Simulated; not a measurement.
Molecular dynamics of Be

input.yaml

```yaml
accuracy: low
crystal:
  lattice:
    - [4.58, 0.0, 0.0]
    - [3.435, 5.949595, 0.0]
    - [0.0, 0.0, 17.382645]
  atoms:
    - { symbol: Be, position: [-0.16666668, 0.22222223, 0.05752862] }
    - { symbol: Be, position: [0.33333332, 0.22222223, 0.05752862] }
    - { symbol: Be, position: [-0.16666668, 0.55555556, 0.05752862] }
    - { symbol: Be, position: [0.33333332, 0.55555556, 0.05752862] }
    - { symbol: Be, position: [-0.16666668, 0.88888889, 0.05752862] }
    - { symbol: Be, position: [0.33333332, 0.88888889, 0.05752862] }
    - { symbol: Be, position: [-1.2e-07, 9.0e-08, 0.16345122] }
    - { symbol: Be, position: [0.49999988, 9.0e-08, 0.16345122] }
    - { symbol: Be, position: [-1.2e-07, 0.33333342, 0.16345122] }
    - { symbol: Be, position: [0.49999988, 0.33333342, 0.16345122] }
    - { symbol: Be, position: [-1.2e-07, 0.66666676, 0.16345122] }
    - { symbol: Be, position: [0.49999988, 0.66666676, 0.16345122] }
    - { symbol: Be, position: [-0.16666675, 0.22222217, 0.26293653] }
    - { symbol: Be, position: [0.33333325, 0.22222217, 0.26293653] }
    - { symbol: Be, position: [-0.16666675, 0.5555555, 0.26293653] }
    - { symbol: Be, position: [0.33333325, 0.5555555, 0.26293653] }
    - { symbol: Be, position: [-0.16666675, 0.88888884, 0.26293653] }
    - { symbol: Be, position: [0.33333325, 0.88888884, 0.26293653] }
    - { symbol: Be, position: [-2.8e-07, 5.0e-08, 0.36889189] }
    - { symbol: Be, position: [0.49999972, 5.0e-08, 0.36889189] }
    - { symbol: Be, position: [-2.8e-07, 0.33333338, 0.36889189] }
    - { symbol: Be, position: [0.49999972, 0.33333338, 0.36889189] }
    - { symbol: Be, position: [-2.8e-07, 0.66666672, 0.36889189] }
    - { symbol: Be, position: [0.49999972, 0.66666672, 0.36889189] }
basis:
  ecutwfc: 420.0
kpoints:
  mp_grid: { grid: [3, 2, 1] }
hamiltonian:
  xc: pbe
  dispersion: d3bj
scf:
  occupations: { method: fermi_dirac, width: 0.05 }
  lower_state_search: "off"
md:
  timestep: 1.5
  n_steps: 220
  ensemble: nve
  temperature: 600.0
  initial_velocities: maxwell_boltzmann
  seed: 379059
  constraints: [{ sites: [0, 1, 2, 3, 4, 5] }]
```

Command:

```bash
$ dft run input.yaml --threads 1 --pin off --max-ram 3072MiB --backend cpu --events-out ev --progress --plain --runs-dir out
```

It starts from a relaxed structure.

Output, in part (step lines):

```
md step     0: t =     0.00 fs  T =   600.0 K  F+E_penalty+E_count = -2225.52716522 eV  E_kin = 1.396008 eV  conserved = -2224.13115723 eV  (9 SCF iters)
md step     1: t =     1.50 fs  T =   592.0 K  F+E_penalty+E_count = -2225.50825149 eV  E_kin = 1.377303 eV  conserved = -2224.13094879 eV  (11 SCF iters)
md step     2: t =     3.00 fs  T =   568.7 K  F+E_penalty+E_count = -2225.45375784 eV  E_kin = 1.323074 eV  conserved = -2224.13068428 eV  (11 SCF iters)
md step     3: t =     4.50 fs  T =   531.9 K  F+E_penalty+E_count = -2225.36790257 eV  E_kin = 1.237528 eV  conserved = -2224.13037456 eV  (10 SCF iters)
md step     4: t =     6.00 fs  T =   484.0 K  F+E_penalty+E_count = -2225.25607842 eV  E_kin = 1.126087 eV  conserved = -2224.12999182 eV  (9 SCF iters)
md step     5: t =     7.50 fs  T =   427.9 K  F+E_penalty+E_count = -2225.12504956 eV  E_kin = 0.995535 eV  conserved = -2224.12951454 eV  (5 SCF iters)
md step     6: t =     9.00 fs  T =   367.1 K  F+E_penalty+E_count = -2224.98307096 eV  E_kin = 0.854118 eV  conserved = -2224.12895296 eV  (4 SCF iters)
md step     7: t =    10.50 fs  T =   305.7 K  F+E_penalty+E_count = -2224.83959361 eV  E_kin = 0.711242 eV  conserved = -2224.12835206 eV  (4 SCF iters)
[... lines left out ...]
md step   220: t =   330.00 fs  T =   339.1 K  F+E_penalty+E_count = -2224.91817760 eV  E_kin = 0.788902 eV  conserved = -2224.12927520 eV  (9 SCF iters)
```

The steps, from the saved trajectory:

| time (fs) | T (K) | potential energy less start (eV) | conserved less start (meV/atom) |
| --- | --- | --- | --- |
| 0.0 | 600 | 0.000 | 0.00 |
| 10.5 | 306 | 0.688 | 0.12 |
| 21.0 | 137 | 1.081 | 0.15 |
| 31.5 | 347 | 0.589 | 0.06 |
| 42.0 | 347 | 0.590 | 0.09 |
| 52.5 | 280 | 0.746 | 0.11 |
| 63.0 | 309 | 0.678 | 0.09 |
| 73.5 | 308 | 0.681 | 0.09 |
| 84.0 | 285 | 0.735 | 0.10 |
| 94.5 | 296 | 0.710 | 0.09 |
| 105.0 | 313 | 0.670 | 0.11 |
| 115.5 | 346 | 0.592 | 0.08 |
| 126.0 | 310 | 0.677 | 0.11 |
| 136.5 | 320 | 0.654 | 0.07 |
| 147.0 | 249 | 0.819 | 0.12 |
| 157.5 | 325 | 0.642 | 0.07 |
| 168.0 | 356 | 0.569 | 0.08 |
| 178.5 | 315 | 0.666 | 0.09 |
| 189.0 | 282 | 0.743 | 0.11 |
| 199.5 | 332 | 0.626 | 0.08 |
| 210.0 | 326 | 0.639 | 0.09 |
| 220.5 | 270 | 0.770 | 0.10 |
| 231.0 | 293 | 0.717 | 0.11 |
| 241.5 | 381 | 0.510 | 0.04 |
| 252.0 | 238 | 0.845 | 0.13 |
| 262.5 | 304 | 0.691 | 0.06 |
| 273.0 | 321 | 0.652 | 0.09 |
| 283.5 | 318 | 0.659 | 0.10 |
| 294.0 | 378 | 0.518 | 0.08 |
| 304.5 | 346 | 0.593 | 0.08 |
| 315.0 | 223 | 0.881 | 0.12 |
| 325.5 | 275 | 0.758 | 0.10 |

The run went to its last step. The conserved energy stayed within 0.18 meV per atom of its start (net change 0.078 meV per atom), so the integration is sound. The temperature averaged 0.52 of the 600 K drawn at the start: a run that starts near a minimum puts about half its kinetic energy into the potential. A run of 0.33 ps of so small a system gives no equilibrium averages. Limits of this set-up: coarse k mesh, thin slab, slab without dipole correction, low accuracy level.

Mean squared displacements from the first frame to the last: Be 0.02 Å².

Last frame:

```xyz
24
Lattice="4.5800 0.0000 0.0000 3.4350 5.9496 0.0000 0.0000 0.0000 17.3826" Properties=species:S:1:pos:R:3
Be 0.000 1.322 1.000
Be 2.290 1.322 1.000
Be 1.145 3.305 1.000
Be 3.435 3.305 1.000
Be 2.290 5.288 1.000
Be 4.580 5.288 1.000
Be -0.062 0.025 2.858
Be 2.290 0.134 2.866
Be 1.176 1.976 2.905
Be 3.444 2.094 2.913
Be 2.450 4.049 2.957
Be 4.739 3.962 2.801
Be 0.037 1.251 4.717
Be 2.251 1.279 4.746
Be 1.173 3.301 4.627
Be 3.560 3.337 4.726
Be 2.384 5.380 4.632
Be 4.651 5.258 4.602
Be 0.222 -0.167 6.460
Be 2.383 -0.016 6.595
Be 1.269 1.966 6.549
Be 3.461 2.009 6.534
Be 2.296 4.031 6.470
Be 4.723 3.906 6.598
```

Time of the run: 8 min on 1 thread of Intel(R) Xeon(R) 6975P-C (Granite Rapids), on a shared host, peak memory 0.65 GiB.
